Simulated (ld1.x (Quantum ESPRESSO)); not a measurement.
**Cutoff test, Ti (Z = 22), TM semilocal**

- Element: titanium (Ti)
- Generator: ld1.x (Quantum ESPRESSO) 7.5
- Type: norm-conserving Troullier–Martins (semilocal form)
- Functional: PBE
- Relativity: scalar-relativistic
- Frozen core: [Ar]
- Valence charge: 4
- Reference configuration: 3d2 4s1.75 4p0.25
- Partial waves: 4s (bound): rc 2.65 bohr; 4p (bound): rc 3.75 bohr; 3d (bound): rc 2.65 bohr
- Local potential: the d channel
- Core correction: a·sin(br)/r model core inside 1.95 bohr

The pseudo-atom Hamiltonian at the reference potential is diagonalised in spherical Bessel functions j_l(qr) that vanish at 20 bohr, with q² up to the cutoff. All-electron valence levels (Ry): 4s -0.3433, 4p -0.1200, 3d -0.3366.

Q: How do the lowest levels (Ry) of each channel move with the cutoff, and are there ghosts?

A:

| cutoff (Ry) | s #1 | p #1 | p #2 | d #1 | Σ f·Δε (mRy) |
| --- | --- | --- | --- | --- | --- |
| 8 | -0.3417 | -0.1200 | 0.0323 | 0.0266 | 729.3 |
| 10 | -0.3422 | -0.1200 | 0.0323 | 0.0231 | 721.3 |
| 12 | -0.3428 | -0.1200 | 0.0323 | 0.0110 | 696.2 |
| 15 | -0.3431 | -0.1200 | 0.0323 | -0.0378 | 597.9 |
| 18 | -0.3433 | -0.1200 | 0.0323 | -0.1741 | 325.2 |
| 21 | -0.3433 | -0.1200 | 0.0323 | -0.2480 | 177.3 |
| 30 | -0.3433 | -0.1200 | 0.0323 | -0.3263 | 20.6 |
| 35 | -0.3433 | -0.1200 | 0.0323 | -0.3349 | 3.5 |
| 40 | -0.3433 | -0.1200 | 0.0323 | -0.3364 | 0.5 |
| 45 | -0.3433 | -0.1200 | 0.0323 | -0.3365 | 0.3 |
| 50 | -0.3433 | -0.1200 | 0.0323 | -0.3365 | 0.3 |
| 400 | -0.3433 | -0.1200 | 0.0323 | -0.3366 | 0.0 |

Result: no extra level below or beside the all-electron valence levels (s, p, d tested); the semilocal form is local in each channel, so this says nothing of the separable form that plane-wave codes build from it; 10 mRy is reached at 35 Ry and 1 mRy at 40 Ry.

The run behind this took 0.98 s on one thread (processor not recorded).
